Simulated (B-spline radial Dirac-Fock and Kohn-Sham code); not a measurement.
Atomic SCF run for Ac

ΔSCF core binding energies without Breit or QED terms, calculated with a radial B-spline solver. Keys: rel is the Hamiltonian (dirac, or spin-free x2c and nr, where L3 and M5 stand for the whole 2p and 3d shells), method is hf or an exchange,correlation pair (spin-unpolarised, also for the hole states), nuc the nuclear model, radius_factor scales its radius, rmax is the box in bohr, h the logarithmic mesh step, order the B-spline order, points the quadrature points per cell, c_factor scales the speed of light, and damp, ndamp, maxit and tol steer the iteration. The run stops when the commutator error falls below 10·tol·max(1, Z/10), or the numerical noise floor, and the energy has settled to about 1e-8 Ha; the virial ratio is −V/T.

Input (task.json):

```json
{"items": [{"Z": 89, "q": 0, "cfg": [[1, 0, 2], [2, 0, 2], [2, 1, 6], [3, 0, 2], [3, 1, 6], [3, 2, 10], [4, 0, 2], [4, 1, 6], [4, 2, 10], [4, 3, 14], [5, 0, 2], [5, 1, 6], [5, 2, 10], [6, 0, 2], [6, 1, 6], [6, 2, 1], [7, 0, 2]], "A": 227, "rrms": 5.6697, "do": "settings", "holes": ["K", "L3", "M5"],
  "settings": [{"rel": "dirac", "method": "b88,", "nuc": "fermi", "radius_factor": 1.0, "rmax": 45.0, "h": 0.3, "order": 8, "points": 10, "c_factor": 1.0, "maxit": 60, "damp": 0.5, "ndamp": 3, "tol": 1e-08}]}]}
```

Command: `python xray2_run.py task.json out`

Ground-state iterations:

```
iter   energy (Ha)        error
   1   -25768.18035834  3.62e+00
   2   -25769.40948082  1.80e-01
   3   -25769.83797235  6.38e-02
   4   -25769.86630491  2.73e-02
   5   -25769.86717669  4.60e-03
   6   -25769.86762088  2.11e-03
   7   -25769.86774455  2.53e-04
   8   -25769.86774627  6.09e-05
   9   -25769.86774648  1.49e-05
  10   -25769.86774649  7.16e-07
```

The ground state converged in 10 iterations, with total energy -25769.86775 Ha, virial ratio 1.83118 and highest orbital energy -1.42 eV. ΔSCF binding energies: K (1s) 107496.9 eV, L3 (2p3/2) 15875.1 eV, M5 (3d5/2) 3205.8 eV.
